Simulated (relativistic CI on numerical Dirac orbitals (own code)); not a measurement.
# Energy levels of Ac37+

Computed by Dirac-Coulomb-Breit CI, orbitals from a KLI potential per configuration, model QED (radiative potential, 1s self-energy scaled to tabulated hydrogen-like ionisation energies), unscaled Slater integrals (own radial code, finite nucleus).

Configurations in the expansion (outside the closed core [Ar] 3d10): 4s2 4p6 4d10 4f6, 4s2 4p6 4d9 4f7, 4s2 4p6 4d10 4f5 5s, 4s2 4p6 4d10 4f5 5p, 4s2 4p5 4d10 4f7, 4s2 4p6 4d10 4f4 5s2, 4s2 4p6 4d10 4f4 5s 5p, 4s2 4p6 4d10 4f5 6p, 4p6 4d10 4f8. Levels of other configurations are missing.

| No. | Configuration | Term | J | E (cm⁻¹) | % | Lifetime (s) |
| --- | --- | --- | --- | --- | --- | --- |
| 41 | 4s2 4p6 4d10 4f6 | 5I | 8 | 264279 | 37 | 3.67e-04 |
| 42 | 4s2 4p6 4d10 4f6 | 5G | 2 | 268780 | 24 | 4.06e-05 |
| 43 | 4s2 4p6 4d10 4f6 | 5H | 3 | 270511 | 23 | 9.70e-05 |
| 44 | 4s2 4p6 4d10 4f6 | 3O | 10 | 273041 | 41 | 1.19e-04 |
| 45 | 4s2 4p6 4d10 4f6 | 3H | 5 | 276097 | 35 | 6.29e-05 |
| 46 | 4s2 4p6 4d10 4f6 | 5D | 3 | 278432 | 34 | 5.66e-05 |
| 47 | 4s2 4p6 4d10 4f6 | 5H | 6 | 282942 | 29 | 1.52e-04 |
| 48 | 4s2 4p6 4d10 4f6 | 5F | 4 | 283249 | 25 | 1.19e-04 |
| 49 | 4s2 4p6 4d10 4f6 | 5L | 9 | 284311 | 38 | 1.47e-04 |
| 50 | 4s2 4p6 4d10 4f6 | 5F | 5 | 284972 | 30 | 5.95e-05 |
| 51 | 4s2 4p6 4d10 4f6 | 3P | 1 | 286808 | 40 | 6.09e-05 |
| 52 | 4s2 4p6 4d10 4f6 | 3M | 8 | 287737 | 36 | 7.04e-05 |
| 53 | 4s2 4p6 4d10 4f6 | 3I | 7 | 288457 | 28 | 8.59e-05 |
| 54 | 4s2 4p6 4d10 4f6 | 5D | 4 | 290650 | 34 | 8.59e-05 |
| 55 | 4s2 4p6 4d10 4f6 | 3O | 11 | 293403 | 66 | 2.34e-04 |
| 56 | 4s2 4p6 4d10 4f6 | 5G | 6 | 294462 | 29 | 4.55e-05 |
| 57 | 4s2 4p6 4d10 4f6 | 5G | 5 | 295942 | 24 | 9.00e-05 |
| 58 | 4s2 4p6 4d10 4f6 | 3O | 12 | 298476 | 58 | 8.02e-01 |
| 59 | 4s2 4p6 4d10 4f6 | 3H | 4 | 298639 | 33 | 9.02e-05 |
| 60 | 4s2 4p6 4d10 4f6 | 5I | 7 | 301257 | 32 | 1.42e-04 |
| 61 | 4s2 4p6 4d10 4f6 | 5P | 1 | 302026 | 37 | 3.74e-05 |
| 62 | 4s2 4p6 4d10 4f6 | 5K | 9 | 304047 | 41 | 7.99e-05 |
| 63 | 4s2 4p6 4d10 4f6 | 5G | 3 | 306340 | 20 | 5.11e-05 |
| 64 | 4s2 4p6 4d10 4f6 | 3K | 6 | 306788 | 29 | 8.54e-05 |
| 65 | 4s2 4p6 4d10 4f6 | 3G | 5 | 309712 | 35 | 9.30e-05 |
| 66 | 4s2 4p6 4d10 4f6 | 3H | 4 | 311546 | 20 | 6.79e-05 |
| 67 | 4s2 4p6 4d10 4f6 | 3F | 2 | 313255 | 23 | 7.68e-05 |
| 68 | 4s2 4p6 4d10 4f6 | 3M | 8 | 313797 | 47 | 1.15e-04 |
| 69 | 4s2 4p6 4d10 4f6 | 3I | 5 | 313948 | 34 | 9.73e-05 |
| 70 | 4s2 4p6 4d10 4f6 | 3K | 7 | 316051 | 34 | 8.78e-05 |

Energies count from the lowest computed level; lifetimes are radiative, by E1, M1, E2, M2 decay to levels of this space only.

The mean weight of the leading LS term, summed over parents, in these 30 levels is 34 %, and that of the leading jj configuration (from the same eigenvectors) 70 %, so jj coupling describes them better and the LS labels are nominal.

At this charge energies of transitions that change n are usually good to better than 1 %, and those within a shell (Δn = 0) to a few per cent. Terms inside the open d or f shell come out 10 to 20 % too wide with unscaled integrals.

LS names give the leading component of a level, which can be under half, so a name can repeat, a term be missing and a line seem to break the LS rules.

The calculation behind this took 16 s (wall time) on one thread (processor not recorded).
